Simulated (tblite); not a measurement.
Species: C6H10OP2.
SMILES with atom numbers: `[O:1]=[P:2]1([CH2:3][PH2:4])[CH:5]=[CH:6][CH2:7][CH:8]=[CH:9]1` (hydrogens: H10, H11 on C3; H12, H13 on P4; H14 on C5; H15 on C6; H16, H17 on C7; H18 on C8; H19 on C9)

Geometry (GFN2-xTB, Å), atoms numbered from 1 in this order:
```
atom  x, y, z in Å
O1     1.6462    2.0075    0.2425
P2     0.7577    0.8421    0.2394
C3     1.6440   -0.7559    0.5211
P4     2.9166   -1.1087   -0.7869
C5    -0.5379    0.8352    1.4966
C6    -1.7066    0.2517    1.2735
C7    -2.0662   -0.4720    0.0124
C8    -1.4201    0.0679   -1.2254
C9    -0.2168    0.6217   -1.2630
H10    0.9418   -1.5903    0.5754
H11    2.1552   -0.6742    1.4864
H12    3.3775    0.2033   -0.8604
H13    2.0485   -0.9162   -1.8660
H14   -0.3258    1.3807    2.4060
H15   -2.4815    0.2734    2.0299
H16   -1.7792   -1.5249    0.1231
H17   -3.1517   -0.4582   -0.1128
H18   -2.0082   -0.0197   -2.1308
H19    0.1967    1.0459   -2.1684
```

Computed values, GFN2-xTB/tblite, gas phase, harmonic and unscaled. This tight-binding method is rough: wavenumbers can miss measured ones by several per cent, in bad cases by 10 to 20. Modes of hydrogen on phosphorus can be 10 to 20 % off. One conformer, not necessarily the lowest.

Harmonic wavenumbers (cm⁻¹): 34.6, 75.3, 113.6, 161.3, 180.4, 194.6, 278.3, 317.4, 355.7, 381.9, 432.7, 487.7, 603.4, 632.5, 690.1, 700.2, 714.4, 748.7, 807.4, 814.9, 856.9, 870.1, 904.1, 908.6, 912.3, 955.3, 1029.0, 1050.8, 1127.0, 1130.1, 1138.8, 1145.7, 1166.6, 1269.5, 1293.0, 1322.1, 1331.4, 1388.1, 1437.9, 1660.2, 1689.2, 2252.1, 2338.2, 2906.3, 2922.7, 2956.8, 2978.3, 3035.6, 3038.5, 3049.7, 3054.4.

A = 1929, B = 857.1, C = 765.9 MHz; mass 160.021 u (most abundant isotopes); point group C1, symmetry number 1.

Q: What is the zero-point energy?

A: ½Σν̃ = 30922 cm⁻¹ = 88.41 kcal/mol.

Q: What is S at 500 K and 1 bar for an ideal gas of classical rigid rotors and harmonic oscillators?

A: Translation 43.71, rotation 31.46, vibration 52.12: S = 127.3 cal/(mol K).

Q: And Cp and H(500 K) − H(0)?

A: Cp = 60.27 cal/(mol K), of which vibrations give 52.32 (their classical limit is 51 R = 101.3); H(500 K) − H(0) = 17.48 kcal/mol without the zero-point energy, 13.51 from vibrations.

Q: What must be added to the electronic energy to get the Gibbs energy at 500 K and 1 bar?

A: ZPE + [H(500 K) − H(0)] − T·S = 88.41 + 17.48 − 63.65 = 42.24 kcal/mol.

Q: Which modes carry the vibrational entropy at 500 K?

A: 34.6 cm⁻¹: 6.57; 75.3 cm⁻¹: 5.03; 113.6 cm⁻¹: 4.22; 161.3 cm⁻¹: 3.53; 180.4 cm⁻¹: 3.31; 194.6 cm⁻¹: 3.17 cal/(mol K); the other 45 give 26.29 together.

Q: Blend soft modes into free rotors: weight 1/[1 + (100 cm⁻¹/ν̃)⁴] for the oscillator and the rest for a rotor with moment μB/(μ + B), μ = h/(8π²ν), B = 10⁻⁴⁴ kg m². What vibrational entropy results?

A: 48.43 cal/(mol K) in place of 52.12, which changes −T·S at 500 K by +1.84 kcal/mol.

Q: How do the functions run with temperature in this model?

A: 
| T (K) | S (cal/(mol K)) | Cp (cal/(mol K)) | H − H(0) (kcal/mol) | G − H(0) (kcal/mol) | ln q(vib) |
| --- | --- | --- | --- | --- | --- |
| 150 | 79.8 | 24.0 | 2.37 | -9.59 | 3.16 |
| 250 | 94.6 | 35.2 | 5.32 | -18.32 | 5.82 |
| 298.15 | 101.3 | 40.8 | 7.16 | -23.04 | 7.12 |
| 400 | 114.8 | 51.6 | 11.88 | -34.05 | 9.90 |
| 600 | 138.9 | 67.2 | 23.87 | -59.48 | 15.33 |
| 900 | 169.1 | 81.5 | 46.38 | -105.85 | 23.00 |

q(vib) and H(0) count from the zero-point level.

Hindered rotation and anharmonicity are outside this model. Other conformers, if any are populated, would add a mixing term that is left out. The structure is chiral; the term R ln 2 for an equal mix with its mirror image is left out.

Time: 0.92 s. Hardware: Arm Neoverse V1, one thread, no GPU, shared host with 32 logical CPUs at a one-minute load of 15. The figure is for the frequency step alone.
